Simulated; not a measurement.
Stepwise reaction of `CB(C)N` with methanol, as a gas-phase model of exchange steps in deposition or etching. ΔE in kJ/mol.

Isolated molecules relaxed with PBE0-D4/def2-TZVP; ΔE leaves out vibrations. CCSD(T)/CBS is the MP2 limit (def2-TZVPP, def2-QZVPP) plus CCSD(T) − MP2 in def2-TZVPP, frozen cores. This one scheme is used for every species. Functionals use def2-TZVPP. B3LYP here is the variant with VWN-RPA as its local correlation; programs differ in this. Each species was taken in one conformer, which may not be the lowest.

```tsv
step	reaction	PBE-D4	B3LYP-D4	ωB97M-V	CCSD(T)/CBS
1	`CB(C)N` + CH₃OH → `COB(C)N` + CH₄	-115.8	-124.7	-121.9	-119.7
2	`COB(C)N` + CH₃OH → `COB(N)OC` + CH₄	-111.7	-122.1	-118.9	-117.8
```

**Question.** By hand: ΔE of the 2 steps together at CCSD(T)/CBS.

**Answer.** (-119.7) + (-117.8) = -237.5 kJ/mol, or -118.8 kJ/mol a step.

In ΔE the steps differ by no more than 1.9 kJ/mol. All are downhill at CCSD(T)/CBS. PBE-D4 differs from CCSD(T)/CBS by 3.9 to 6.1 kJ/mol a step. Isolated molecules leave out the surface, adducts and barriers. Largest T1 diagnostic: 0.011.

Wall-clock times of runs on species here (5 to 14 atoms): PBE-D4/def2-TZVPP single point (5 runs), 0.3 to 7.5 s each; PBE0-D4/def2-TZVP vibrational analysis (4 runs), 1.7 s to 3.2 min each. They ran on 2 to 8 threads of AMD EPYC 7R13 or Arm Neoverse V1 (where recorded). Some hosts were shared, and the program was a development build.
